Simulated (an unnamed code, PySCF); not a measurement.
Energy difference R1 + R2 → P1 + P2, each structure at its B3LYP-D3(BJ)/def2-TZVP stationary point, reached from a drawn start (curvature not checked).
P1: H2O (SMILES O), charge 0, multiplicity 1.
R1: H2S (SMILES S), charge 0, multiplicity 1.
R2, ClCuH2O (SMILES O.[Cl][Cu]) (charge 0, multiplicity 1):
```xyz
5

Cl    -3.0702     0.0000     0.0000
Cu    -0.9802     0.0000     0.0000
O      0.9796     0.0000     0.0000
H      1.5354    -0.2157     0.7549
H      1.5354     0.2157    -0.7549
```
P2, ClCuH2S (SMILES S.[Cl][Cu]) (charge 0, multiplicity 1):
```xyz
5

Cl    -3.1018    -0.2589    -0.3013
Cu    -1.0001    -0.2339    -0.2723
S      1.2025    -0.2246    -0.2614
H      1.4497     1.1000    -0.2194
H      1.4497    -0.3826     1.0544
```

P less R. No zero-point or thermal terms; no spin–orbit coupling. One arrangement of each flexible species, with no search for the lowest. No counterpoise correction.

Programs: the unnamed code with Gaussian orbitals; PySCF for the D3/D4 terms. No computed number here is a measurement.

Problem. One of these levels gives -2.88 kcal/mol for the reaction energy. Name it.
A. BHLYP-D3(BJ)/def2-TZVPPD
B. PBE0-D3(BJ)/def2-TZVPPD
C. SVWN5/def2-TZVPPD
D. B3LYP-D4/def2-TZVPPD

Solution. A, BHLYP-D3(BJ)/def2-TZVPPD. The others give -9.12 (SVWN5/def2-TZVPPD), -5.56 (B3LYP-D4/def2-TZVPPD), -6.67 (PBE0-D3(BJ)/def2-TZVPPD)
